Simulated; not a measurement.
A set of 12 reactions (hydrogenolysis), with CCSD(T)/CBS values in kJ/mol:

| reaction | ΔE |
| --- | --- |
| `CC(F)(F)OCF` + H₂ → `FCOC(F)F` + CH₄ | -35.2 |
| `C/C=C(\C)Cl` + H₂ → `C=C(C)Cl` + CH₄ | -62.6 |
| `C/C=C/C(=O)OCC` + H₂ → `CCOC=O` + `C=CC` | -19.1 |
| `C[SiH]([SiH3])BO` + H₂ → `C[SiH2]BO` + SiH₄ | -13.8 |
| `CCCC(O)CC` + H₂ → `CCC(C)O` + `CC` | -59.5 |
| `C=C(F)[CH2][InH2]` + H₂ → `C=C[CH2][InH2]` + H–F | -87.6 |
| `CCB(C)N` + H₂ → `CBCC` + NH₃ | 112.2 |
| `BrCCCCBr` + H₂ → `CCCCBr` + HBr | -64.4 |
| `[SiH3]C1=CCC1` + H₂ → `C1=CCC1` + SiH₄ | -13.4 |
| `C=C/C(Cl)=N/[SiH3]` + H₂ → `[SiH3]/N=C/Cl` + `C=C` | -11.9 |
| `[F][AlH][NH]C[SiH3]` + H₂ → `C[NH][AlH][F]` + SiH₄ | -33.5 |
| `[SiH3][CH2][InH][SiH3]` + H₂ → `[SiH3][CH2][InH2]` + SiH₄ | 14.6 |

Gas-phase electronic energies from the program, PBE0-D4/def2-TZVP geometries. CCSD(T)/CBS adds triple-zeta CCSD(T) − MP2 to the extrapolated MP2 energy (def2 sets, frozen cores). This one scheme is used for every species. Double bonds are as drawn, so ΔE can hold a change between cis and trans. Functionals use def2-TZVPP. B3LYP here is the variant with VWN-RPA as its local correlation; programs differ in this. Elements past krypton have def2 core potentials. For Br, In outer-core shells are correlated without core-valence functions, which leaves a few kJ/mol of doubt a bond. Scalar relativity is left out up to krypton. One conformer a species, not always the lowest.

(1) Give the mean, mean absolute and largest difference (level minus CCSD(T)/CBS, kJ/mol) for: r2SCAN-D4, B3LYP-D4, ωB97X-V, PBE, r2SCAN, PBE0, B3LYP, HF/def2-TZVPP, MP2/def2-TZVPP, SCS-MP2/def2-TZVPP, CCSD/def2-TZVPP, HF/def2-QZVPP, HF/CBS(def2), MP2/CBS(def2). (Best estimate.)

The largest T1 diagnostic in the set is 0.014, for `CCOC=O` (customary mark 0.02).

CCSD(T)/CBS is a level of theory with its own doubt, and the functionals carry their triple-zeta basis error, so these figures describe this set and don't rank the functionals.

Results:

(1) The program gave:
```
             level   mean  mean absolute  largest
         r2SCAN-D4    4.3            4.9     20.9
          B3LYP-D4    0.7            4.1     23.7
           ωB97X-V   -0.5            4.9     25.8
               PBE   -0.1            5.2     20.6
            r2SCAN    2.4            4.2     20.8
              PBE0   -3.8            6.5     14.3
             B3LYP   -9.1           13.1     23.9
     HF/def2-TZVPP  -22.5           26.4    -35.9
    MP2/def2-TZVPP    2.6            3.4      8.8
SCS-MP2/def2-TZVPP   -2.5            3.7    -10.1
   CCSD/def2-TZVPP   -6.2            7.7    -11.6
     HF/def2-QZVPP  -22.7           26.5    -36.5
      HF/CBS(def2)  -22.7           26.6    -36.5
     MP2/CBS(def2)    4.0            5.6     11.2
```

Wall times of runs on species here (2 to 21 atoms): PBE0-D4/def2-TZVPP single point (33 runs), 0.05 to 5.5 s each on 2 to 4 threads, plus one NVIDIA H100 GPU for 4 of the runs; wB97X-V/def2-TZVPP single point (33 runs), 0.15 to 14 s each on 2 to 4 threads, plus one NVIDIA H100 GPU for 4 of the runs; PBE0-D4/def2-TZVP relaxation (33 runs), 0.15 s to 3.2 min each on 2 to 4 threads, plus one NVIDIA H100 GPU for 4 of the runs; PBE0-D4/def2-TZVP vibrational analysis (30 runs), 0.15 s to 4.7 min each on 2 to 4 threads, plus one NVIDIA H100 GPU for 2 of the runs. They ran on various AMD EPYC, Arm Neoverse and Intel Xeon processors (where recorded). Some hosts and some GPUs were shared, so the times are rough. The program was a development build.
